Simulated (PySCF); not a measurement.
Structure problem from calculated spectra and properties.

Formula: C7H10N2.

* NMR, other nuclei: isotropic shieldings of nuclei other than C and H, by class: -146 (1 N), -143 (1 N) ppm [GIAO PBE0/pcSseg-1]
* 13C NMR: chemical shifts (computed TMS as zero) by class: 162.2 (1 C), 154.5 (1 C), 152.1 (1 C), 150.9 (1 C), 122.4 (1 C), 104.9 (1 C), 73.7 (1 C) ppm [GIAO PBE0/pcSseg-1]
* 1H NMR: chemical shifts (computed TMS as zero) by class: 7.77 (1 H), 7.69 (1 H), 7.16 (1 H), 7.15 (1 H), 5.70 (1 H), 5.58 (1 H), 5.42 (1 H), 4.88 (1 H), 4.62 (2 H) ppm [GIAO PBE0/pcSseg-1]
* Dipole: 1.35 D [PBE0/pcSseg-1]
* Rotational structure: rotational constants A, B, C: 3.050, 1.040, 0.892 GHz [GFN2-xTB]

Electronic properties: PySCF, gas phase, density fitting. Levels stand in brackets. Geometry: GFN2-xTB, one conformer, isolated molecule. Each NMR value is the plain mean over a class of atoms that symmetry, rotation or inversion makes alike.

**Question.** Give a SMILES that accounts for the data.

**Answer.** Numbering: `[CH2:1]=[N:2][CH2:3][C:4](=[CH2:5])[C:6](=[CH2:7])[N:8]=[CH2:9]`. Its formula, C7H10N2, gives 4 degrees of unsaturation: 0 rings and 4 π bonds in the structure found. 7 carbons fall into 7 classes; from least to most shielded: vinylic carbon bearing nitrogen [C6] (162.2 ppm), imine carbon [C1] (154.5 ppm), imine carbon [C9] (152.1 ppm), fully substituted alkene carbon [C4] (150.9 ppm), terminal =CH2 carbon [C5] (122.4 ppm), terminal =CH2 carbon [C7] (104.9 ppm), sp3 carbon bound to nitrogen [C3] (73.7 ppm). Hydrogen classes from least to most shielded: 1 H on an imine carbon, C9 (7.77 ppm), 1 H on an imine carbon, C1 (7.69 ppm), 1 H on an imine carbon, C1 (7.16 ppm), 1 H on an imine carbon, C9 (7.15 ppm), 1 H on a terminal =CH2 carbon, C5 (5.70 ppm), 1 H on a terminal =CH2 carbon, C7 (5.58 ppm), 1 H on a terminal =CH2 carbon, C5 (5.42 ppm), 1 H on a terminal =CH2 carbon, C7 (4.88 ppm), 2 H on an sp3 carbon bound to nitrogen, C3 (4.62 ppm, a mean of values up to 1.6 ppm apart in this geometry). The other shieldings belong to: -146 ppm, imine nitrogen [N2]; -143 ppm, imine nitrogen [N8]. The optimised geometry has point group C1 and is an asymmetric top. Structure: `C=NCC(=C)C(=C)N=C`. Computed isomers that give other values at the same levels: `CCNc1ccccn1` (13C chemical shifts (computed TMS as zero) by class: 162.1 (1 C), 155.1 (1 C), 143.2 (1 C), 115.9 (1 C), 111.4 (1 C), 37.6 (1 C), 18.0 (1 C) ppm); `CN(C)c1cccnc1` (13C chemical shifts (computed TMS as zero) by class: 147.0 (1 C), 142.9 (1 C), 137.6 (1 C), 128.3 (1 C), 120.0 (1 C), 42.2 (2 C) ppm); `CN(C)c1ccccn1` (13C chemical shifts (computed TMS as zero) by class: 160.8 (1 C), 154.6 (1 C), 143.6 (1 C), 114.4 (1 C), 105.3 (1 C), 36.5 (2 C) ppm). The assignments are read from this structure; whether some other isomer fits the data as well wasn't checked.

The values belong to the conformer `[CH2:1]=[N:2][CH2:3][C:4](=[CH2:5])[C:6](=[CH2:7])[N:8]=[CH2:9]`: C1–N2–C3–C4 -115°, N2–C3–C4–C5 118°, C3–C4–C6–C7 -1°, C4–C6–N8–C9 -134°.

Timing: 4 timed runs behind this (PBE0/pcSseg-1 NMR shielding; inputs of 19 atoms) took 32 to 48 s of wall time each, on one thread (processor not recorded).
